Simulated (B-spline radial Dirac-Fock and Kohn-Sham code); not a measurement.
**Scattering functions of Cm³¹⁺**

System: Cm³¹⁺, configuration [Kr] 4d10 4f14 5s2 5p3.

Calculated with a radial atomic solver, using configuration-average Dirac-Fock orbitals. f₀ is the Fourier transform of the spherical electron density, S the Waller-Hartree incoherent function, and s = sin θ/λ.

```tsv
s (Å⁻¹)	f₀	S
0	65.000	0.000
0.05	64.886	0.098
0.1	64.546	0.390
0.15	63.988	0.862
0.2	63.220	1.499
0.25	62.259	2.276
0.3	61.121	3.169
0.35	59.826	4.153
0.4	58.396	5.202
0.45	56.853	6.295
0.5	55.220	7.412
0.6	51.773	9.662
0.7	48.219	11.873
0.8	44.692	14.006
0.9	41.296	16.044
1	38.097	17.984
1.1	35.134	19.823
1.2	32.423	21.565
1.4	27.749	24.781
1.6	23.997	27.693
1.8	21.043	30.371
2	18.754	32.871
2.5	15.077	38.500
3	12.885	43.130
3.5	11.105	46.670
4	9.462	49.341
5	6.896	53.149
6	5.472	55.812
```

f₀ starts at the number of electrons, 65, and has fallen to half at s ≈ 1.20 Å⁻¹. The sum of ⟨r²⟩ over the electrons is 6.196 bohr².
